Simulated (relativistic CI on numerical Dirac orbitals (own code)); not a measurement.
## Radial parameters of Sg LXXXIX

Method of calculation: Dirac-Coulomb-Breit CI, separate exchange-only KLI orbitals for each configuration, model QED, unscaled Slater integrals (own radial code, finite nucleus).

Slater integrals F^k, G^k are unscaled and averaged over j, outside the closed core [Ne]; ζ comes from projecting the Hamiltonian with its Breit term on Σ l·s of the shell.

- 3s2 3p5 3d: ζ(3p) = 1.153e+07, F^2(3p,3d) = 833820, G^1(3p,3d) = 879400, G^3(3p,3d) = 586570, ζ(3d) = 1.3228e+06 cm⁻¹; <r>(3p) = 0.1159, <r^2>(3p) = 0.01577, <r>(3d) = 0.1064, <r^2>(3d) = 0.01309 (bohr units).
- 3s 3p6 3d: G^2(3s,3d) = 739620, ζ(3d) = 1.3276e+06 cm⁻¹; <r>(3s) = 0.112, <r^2>(3s) = 0.01451, <r>(3d) = 0.1064, <r^2>(3d) = 0.0131 (bohr units).
- 3s2 3p5 4s: ζ(3p) = 1.1591e+07, G^1(3p,4s) = 125150 cm⁻¹; <r>(3p) = 0.1156, <r^2>(3p) = 0.01569, <r>(4s) = 0.2142, <r^2>(4s) = 0.05203 (bohr units).

Averages of the first 10 configurations, taken without configuration mixing, which lowers the lowest level and can move excited configurations by several eV; other configurations of the list can lie among them:

```csv
Configuration,Parity,States,Average energy above the lowest level (eV)
3s2 3p6,even,1,1.1
3s2 3p5 3d,odd,60,1370.8
3s 3p6 3d,even,20,3192.8
3s2 3p5 4s,odd,12,5910.8
3s2 3p5 4p,even,36,6621.6
3s2 3p5 4d,odd,60,7182.0
3s2 3p5 4f,even,84,7432.6
3s 3p6 4s,even,4,7740.8
3p6 3d2,even,45,6403.5
3p5 3d3,odd,720,7768.2
```

Run time: the run behind this took 1.1 s of wall time on one thread of Intel Xeon 6975P-C (Granite Rapids). The host was shared with other jobs, which can slow a run.
